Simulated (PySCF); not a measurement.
C6H10O3Si.
InChI=1S/C6H10O3Si/c1-7-10(8-2)6-4-3-5-9-6/h3-5,10H,1-2H3

Torsions of this conformer, `[CH3:1][O:2][SiH:3]([O:4][CH3:5])[c:6]1[cH:7][cH:8][cH:9][o:10]1`: C1–O2–Si3–O4 -53°, O2–Si3–O4–C5 173°, O2–Si3–C6–C7 2°.

The closed-shell ground state was solved at several levels (PySCF, density fitting, gas phase, non-relativistic). The structure is a single PBE0-D3(BJ)/def2-SVP conformer in the gas phase; no vibrational or solvent corrections.

```json
{"level": "CAM-B3LYP/pcSseg-1", "basis functions": "227", "HOMO (eV)": "-7.97", "LUMO (eV)": "0.96", "gap (eV)": "8.93", "dipole (D)": "0.66"}
{"level": "PBE0/pcSseg-1", "basis functions": "227", "HOMO (eV)": "-6.73", "LUMO (eV)": "-0.20", "gap (eV)": "6.53", "dipole (D)": "0.64"}
```

(1) What might wB97X-D/def2-SVPD (293 basis functions) give for the same quantities?

(2) Over all these levels, which gives the widest orbital gap and which the narrowest?

(3) How far do the dipole and the HOMO energy spread over the levels?

## Answers

(1) HOMO -8.56 eV, LUMO 1.43 eV, gap 9.99 eV, dipole 0.53 D.

(2) wB97X-D/def2-SVPD (range-separated hybrid) has the widest, 9.99 eV, and PBE0/pcSseg-1 (global hybrid, 25 % exact exchange) the narrowest, 6.53 eV. Functional and basis both differ between the two, so the spread mixes both effects.

(3) The dipole runs from 0.53 to 0.66 D (mean 0.61 D) and the HOMO from -8.56 to -6.73 eV.

Wall times with 20 atoms in the input: PBE0/pcSseg-1 NMR shielding, 91 s; CAM-B3LYP/pcSseg-1 NMR shielding, 1.9 min; TDDFT wB97X-D/def2-SVPD, 6.5 min. They ran on one thread of Arm Neoverse N1. Each time covers all that its run computed. The hosts were shared with other jobs, which can slow a run.
